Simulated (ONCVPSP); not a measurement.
**Building the ONCV potential for promethium (LDA (Perdew-Wang 92), scalar-relativistic).**

ONCVPSP 4.0.1 was run on this input:

```
# ATOM AND REFERENCE CONFIGURATION
# atsym  z   nc   nv     iexc    psfile
  Pm 61.00    9    4  -001012      upf
#
#   n    l    f
    1    0    2.00
    2    0    2.00
    2    1    6.00
    3    0    2.00
    3    1    6.00
    3    2   10.00
    4    0    2.00
    4    1    6.00
    4    2   10.00
    4    3    5.00
    5    0    2.00
    5    1    6.00
    6    0    2.00
#
# PSEUDOPOTENTIAL AND OPTIMIZATION
# lmax
    3
#
#   l,   rc,      ep,       ncon, nbas, qcut
    0    2.50    0.00    4    8    4.20
    1    2.10    0.00    3    6    5.20
    2    2.65    0.04    4    7    3.60
    3    1.45    0.00    4    8   11.50
#
# LOCAL POTENTIAL
# lloc, lpopt,  rc(5),   dvloc0
    3    5    1.45    0.00
#
# VANDERBILT-KLEINMAN-BYLANDER PROJECTORs
# l, nproj, debl
    0    2    2.30
    1    3    3.60
    2    1    0.30
    3    0    2.40
#
# MODEL CORE CHARGE
# icmod, fcfact, rcfact
    0    0.00    0.00
#
# LOG DERIVATIVE ANALYSIS
# epsh1, epsh2, depsh
   -3.00    5.00    0.02
#
# OUTPUT GRID
# rlmax, drl
    6.00    0.01
#
# TEST CONFIGURATIONS
# ncnf
    4
# nvcnf
#   n    l    f
    4
    4    3    5.00
    5    0    2.00
    5    1    6.00
    6    0    1.00
#
    4
    4    3    5.00
    5    0    2.00
    5    1    6.00
    6    0    0.00
#
    4
    4    3    4.00
    5    0    2.00
    5    1    6.00
    6    0    0.00
#
    5
    4    3    5.00
    5    0    2.00
    5    1    6.00
    6    0    0.00
    6    1    2.00
#
```

Command:

```bash
oncvpsp.x < Pm.dat > Pm.out
```

Resulting log (shortened: citation, most of the input echo, consistency checks and plot data are left out):

```
ONCVPSP  (Optimized Norm-Conservinng Vanderbilt PSeudopotential)
scalar-relativistic version 4.0.1

#   n    l    f        energy (Ha)
    1    0    2.00    -1.6529912E+03
    2    0    2.00    -2.6879426E+02
    2    1    6.00    -2.4015030E+02
    3    0    2.00    -5.8595269E+01
    3    1    6.00    -4.9600952E+01
    3    2   10.00    -3.7244106E+01
    4    0    2.00    -1.1632533E+01
    4    1    6.00    -8.6789614E+00
    4    2   10.00    -4.5069244E+00
    4    3    5.00    -8.6207887E-02
    5    0    2.00    -1.5431521E+00
    5    1    6.00    -8.3625648E-01
    6    0    2.00    -1.3517303E-01

Reference configufation results
  iterations    33
  all-electron total energy (Ha)   -1.00135166D+04

Begin loop to  construct optimized pseudo wave functions
and semi-local pseudopoentials for all angular momenta

Calculating optimized projector #   1

 for l=   0

    Fraction of norm inside rc  0.970383
    Optimizing pswf for qcut=   4.21 a_B^-1,  ecut=   8.84 Ha
    Residual kinetic energy error=  2.70D-05 Ha

    Energy error per electron        Cutoff
         Ha          eV             Ha
         0.01000     0.27211        2.45
         0.00100     0.02721        5.80
         0.00010     0.00272        7.75
         0.00001     0.00027       17.95

Calculating optimized projector #   2

 for l=   0

    Fraction of norm inside rc  0.080873
    Optimizing pswf for qcut=   4.21 a_B^-1,  ecut=   8.84 Ha
    Residual kinetic energy error=  4.56D-05 Ha

    Energy error per electron        Cutoff
         Ha          eV             Ha
         0.01000     0.27211        2.00
         0.00100     0.02721        5.57
         0.00010     0.00272        8.19
         0.00001     0.00027       19.16

   Wellstate for l =  1  n =  8
     eigenvalue =   2.7637
     asymptotic potential =   3.2637
     half-point radius =  4.3556

   Wellstate for l =  1  n =  9
     eigenvalue =   6.3637
     asymptotic potential =   6.8637
     half-point radius =  3.7114

Calculating optimized projector #   1

 for l=   1

    Fraction of norm inside rc  0.778754
    Optimizing pswf for qcut=   5.20 a_B^-1,  ecut=  13.53 Ha
    Residual kinetic energy error=  2.40D-05 Ha

    Energy error per electron        Cutoff
         Ha          eV             Ha
         0.01000     0.27211        4.30
         0.00100     0.02721        8.02
         0.00010     0.00272       11.64
         0.00001     0.00027       25.14

Calculating optimized projector #   2

 for l=   1

    Fraction of norm inside rc  0.106931
    Optimizing pswf for qcut=   5.20 a_B^-1,  ecut=  13.53 Ha
    Residual kinetic energy error=  3.49D-04 Ha

    Energy error per electron        Cutoff
         Ha          eV             Ha
         0.01000     0.27211        5.96
         0.00100     0.02721       11.51
         0.00010     0.00272       23.61
         0.00001     0.00027       40.40

Calculating optimized projector #   3

 for l=   1

    Fraction of norm inside rc  0.097176
    Optimizing pswf for qcut=   5.20 a_B^-1,  ecut=  13.53 Ha
    Residual kinetic energy error=  1.08D-02 Ha

    Energy error per electron        Cutoff
         Ha          eV             Ha
         0.01000     0.27211       13.47
         0.00100     0.02721       20.42
         0.00010     0.00272       41.63
         0.00001     0.00027       47.78

WARNING wellstate: moderately localized bound state found for n= 5 l=  2
WARNING scattering state with energy  0.05000000
WARNING will be used for the first projector

   Wellstate for l =  2  n =  6
     eigenvalue =   0.0500
     asymptotic potential =   0.5500
     half-point radius = 24.3795

Calculating optimized projector #   1

 for l=   2

    Fraction of norm inside rc  0.073214
    Optimizing pswf for qcut=   3.60 a_B^-1,  ecut=   6.47 Ha
    Residual kinetic energy error=  1.64D-04 Ha

    Energy error per electron        Cutoff
         Ha          eV             Ha
         0.01000     0.27211        3.15
         0.00100     0.02721        5.07
         0.00010     0.00272        7.30
         0.00001     0.00027       20.57

Calculating optimized projector #   1

 for l=   3

    Fraction of norm inside rc  0.800440
    Optimizing pswf for qcut=  11.49 a_B^-1,  ecut=  66.04 Ha
    Residual kinetic energy error=  6.56D-05 Ha

    Energy error per electron        Cutoff
         Ha          eV             Ha
         0.01000     0.27211       50.82
         0.00100     0.02721       57.42
         0.00010     0.00272       64.52

Construct Vanderbilt / Kleinmman-Bylander projectors

B matrix Hermiticity error, ll=   0
   1   2    1.0012E-04

  Orthonormal projector coefficients  1.8148E+01  1.3955E+00

B matrix Hermiticity error, ll=   1
   1   2    3.0001E-04
   1   3   -4.6914E-04
   2   3    2.3964E-04

  Orthonormal projector coefficients  1.9766E+01  3.6457E+00  1.9008E+00

Pseudoatom total energy  -67.846163

Diagnostic tests using Vanderbilt-Kleinman-Bylander pseudopotentials
  1 or more projectors used as specified by nproj input data

   l    rcore       rmatch      e in        delta e   norm test  slope test

   0   2.5002156   2.5761276  -1.5431521   0.0000009   1.0001247   1.0001165
   0   2.5002156   2.5761276  -0.1351730   0.0000007   1.0000170   1.0000136

   1   2.1020161   2.1658378  -0.8362565   0.0000203   1.0000992   1.0001364
   1   2.1020161   2.1658378   2.7637435   0.0001634   1.0002032   1.0002032
   1   2.1020161   2.1658378   6.3637435   0.0000134   1.0003184   1.0003184

   2   2.6543444   2.7349361   0.0500000   0.0000004   1.0000005   1.0000005

   3   1.4506453   1.4946900  -0.0862079   0.0000038   1.0000029   0.9999850

 Testing for bound ghosts
   n   l    E NL Schr. Eq   E Basis Diag.   E Cutoff

       0                       -8.296466     42.39  WARNING - GHOST(-)
   1   0       -1.543151       -1.541309     42.39
   2   0       -0.135172       -0.118300     42.39

   2   1       -0.836236       -0.835530     50.45

   3   2       -0.071654       -0.066004     26.20

 Testing for highly-localized positive-energy ghosts
       l    <radius>/rc     E Basis Diag.   E Cutoff

       1        0.239411        4.478846     50.45  WARNING - GHOST(+)

       2        0.836929        2.567011     26.20  WARNING - GHOST(+)

Test configuration 0

   n   l     f        eae           eps        diff
   1   0  2.0000-1652.99123670
   2   0  2.0000 -268.79425961
   2   1  6.0000 -240.15029640
   3   0  2.0000  -58.59526918
   3   1  6.0000  -49.60095225
   3   2 10.0000  -37.24410568
   4   0  2.0000  -11.63253279
   4   1  6.0000   -8.67896143
   4   2 10.0000   -4.50692437
   4   3  5.0000   -0.08620789   -0.08620404    3.85D-06
   5   0  2.0000   -1.54315207   -1.54315120    8.72D-07
   5   1  6.0000   -0.83625648   -0.83623623    2.03D-05
   6   0  2.0000   -0.13517303   -0.13517228    7.49D-07

    Total energies and differences
      AE_ref= -1.00135166D+04  AE_tst= -1.00135166D+04  dif=  0.00D+00
      PS_ref= -6.78461630D+01  PS_tst= -6.78461630D+01  dif=  8.53D-14
      PSP excitation error= -8.53D-14

Test configuration 1

   n   l     f        eae           eps        diff
   1   0  2.0000-1653.21579964
   2   0  2.0000 -269.01773781
   2   1  6.0000 -240.37391287
   3   0  2.0000  -58.81735074
   3   1  6.0000  -49.82306375
   3   2 10.0000  -37.46634959
   4   0  2.0000  -11.85516815
   4   1  6.0000   -8.90179489
   4   2 10.0000   -4.73008699
   4   3  5.0000   -0.30962698   -0.31049291   -8.66D-04
   5   0  2.0000   -1.76902818   -1.76862772    4.00D-04
   5   1  6.0000   -1.06129860   -1.06109463    2.04D-04
   6   0  1.0000   -0.31475461   -0.31470502    4.96D-05

    Total energies and differences
      AE_ref= -1.00135166D+04  AE_tst= -1.00132933D+04  dif=  2.23D-01
      PS_ref= -6.78461630D+01  PS_tst= -6.76231735D+01  dif=  2.23D-01
      PSP excitation error=  3.61D-04

Test configuration 2

   n   l     f        eae           eps        diff
   1   0  2.0000-1653.47768491
   2   0  2.0000 -269.27785717
   2   1  6.0000 -240.63422768
   3   0  2.0000  -59.07536170
   3   1  6.0000  -50.08111662
   3   2 10.0000  -37.72460152
   4   0  2.0000  -12.11387121
   4   1  6.0000   -9.16076463
   4   2 10.0000   -4.98948788
   4   3  5.0000   -0.56881435   -0.57131245   -2.50D-03
   5   0  2.0000   -2.03128956   -2.03058571    7.04D-04
   5   1  6.0000   -1.32128328   -1.32082905    4.54D-04

    Total energies and differences
      AE_ref= -1.00135166D+04  AE_tst= -1.00128839D+04  dif=  6.33D-01
      PS_ref= -6.78461630D+01  PS_tst= -6.72137840D+01  dif=  6.32D-01
      PSP excitation error=  3.43D-04

Test configuration 3

psatom: WARNING lschvkbb convergence error n,l,iter=   4   3   3
ea(ii),et,emin,emax -8.620404E-02 -9.482444E-02 -9.482444E-02 -9.482444E-02
run_config: WARNING for fully non-local PS atom, stg. 1
 WARNING no output for configuration 4

Test configuration 4

   n   l     f        eae           eps        diff
   1   0  2.0000-1653.07945028
   2   0  2.0000 -268.88161257
   2   1  6.0000 -240.23769920
   3   0  2.0000  -58.68138151
   3   1  6.0000  -49.68708128
   3   2 10.0000  -37.33037553
   4   0  2.0000  -11.71941287
   4   1  6.0000   -8.76605704
   4   2 10.0000   -4.59438666
   4   3  5.0000   -0.17391705   -0.17565819   -1.74D-03
   5   0  2.0000   -1.63385136   -1.63355485    2.97D-04
   5   1  6.0000   -0.92555171   -0.92513183    4.20D-04
   6   1  2.0000   -0.08396385   -0.08395194    1.19D-05

    Total energies and differences
      AE_ref= -1.00135166D+04  AE_tst= -1.00133281D+04  dif=  1.89D-01
      PS_ref= -6.78461630D+01  PS_tst= -6.76580257D+01  dif=  1.88D-01
      PSP excitation error=  3.72D-04
```

Note: ghosts flagged at negative energy: s at -225.8 eV; GHOST(+) flagged for d at 69.9 eV, p at 121.9 eV. A true bound ghost makes a file unfit for plane-wave use.

The run took about 6.9 s on one core of a shared server CPU.
